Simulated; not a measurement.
`N#CC1CC1` + `[SiH3]S` → `N#CS[SiH3]` + `C1CC1` at 500 K and 1 bar (substitution at a C–C bond).

Computed with an electronic-structure code on PBE0-D4/def2-TZVP structures; ΔE is electronic, products minus reactants. CCSD(T)/CBS adds triple-zeta CCSD(T) − MP2 to the extrapolated MP2 energy (def2 sets, frozen cores). This one scheme is used for every species.

```csv
species,CCSD(T)/CBS energy (Eh),H − E (kJ/mol),S (J/(mol·K))
`N#CC1CC1`,-209.87179,247.1,341.9
`[SiH3]S`,-689.27336,117.6,310.5
`N#CS[SiH3]`,-781.39734,128.8,366.0
`C1CC1`,-117.73368,240.3,274.1
```

H − E and S are ideal-gas, rigid-rotor, harmonic terms from PBE0-D4/def2-TZVP. 1 Eh = 2625.50 kJ/mol, R = 8.31446 J/(mol·K).

**Question.** By hand: ΔE, ΔH, ΔS and ΔG.

**Answer.** ΔE = (-781.39734) + (-117.73368) − (-209.87179) − (-689.27336) = 0.01413 Eh = 37.1 kJ/mol. Δ(H − E) = 128.8 + 240.3 − 247.1 − 117.6 = 4.4, so ΔH = 41.5 kJ/mol. ΔS = 366.0 + 274.1 − 341.9 − 310.5 = -12.3 J/(mol·K). ΔG = 41.5 − 500 × (-12.3)/1000 = 47.6 kJ/mol.

**Question.** By hand: the equilibrium constant, and the temperature at which ΔG would vanish if ΔH and ΔS stayed fixed.

**Answer.** log₁₀ K = −ΔG/(RT ln 10) = -5.0. ΔH and −TΔS have one sign here, so there is no such temperature.

The number of gas molecules stays the same, so ΔS is small and ΔH decides. A doubt of 5 kJ/mol in ΔE shifts log₁₀ K by 0.5 here. These are equilibria of isolated gas molecules and say nothing of rates. Largest T1 diagnostic: 0.014 (customary marks: 0.02 for closed shells, 0.045 for open ones).

Wall-clock times of runs on species here (6 to 10 atoms): PBE0-D4/def2-TZVP relaxation (4 runs), 7.5 to 17 s each; PBE0-D4/def2-TZVP vibrational analysis (4 runs), 28 to 98 s each. They ran on 2 to 4 threads of Arm Neoverse V2 or Intel Xeon Platinum 8488C (where recorded). Some hosts were shared, and the program was a development build.
